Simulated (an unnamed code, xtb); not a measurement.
One start, two levels: [BCl4]−, start shape: seesaw.

```xyz
5

B      0.3103    -0.1890     0.0405
Cl     0.8751     1.0082     1.3007
Cl    -0.2545    -1.3863    -1.2197
Cl     0.2138     1.1556    -1.1937
Cl    -1.1446    -0.5886     1.0722
```
Charge -1, spin multiplicity 1.

With GFN2-xTB as run in xtb 6.7.1 the first stationary point (minimum) lies 81.0 kcal/mol below the start; the intended bonds are there, in a shape that is tetrahedral; point group Td.

Question: What does PBE0-D3(BJ)/def2-TZVPD, restricted (unnamed code) give from the same start?

Answer: The same connectivity: the first stationary point (minimum) lies 97.6 kcal/mol below the start; the intended bonds are there, in a shape that is tetrahedral; point group Td.
Bond lengths (Å): B1–Cl2 1.861, B1–Cl3 1.861, B1–Cl4 1.861, B1–Cl5 1.861; angles (°): Cl2–B1–Cl3 109.5, Cl2–B1–Cl4 109.5, Cl2–B1–Cl5 109.5, Cl3–B1–Cl4 109.5, Cl3–B1–Cl5 109.5, Cl4–B1–Cl5 109.5.  Bonds are judged by distance (1.2 times the sum of covalent radii, 1.32 for bridging hydrogen, 1.5 where pieces are held stiffly; atoms across a flat four-ring of two O, N, S or halogen bridges, and doubly bridged s-block atoms, are not joined).
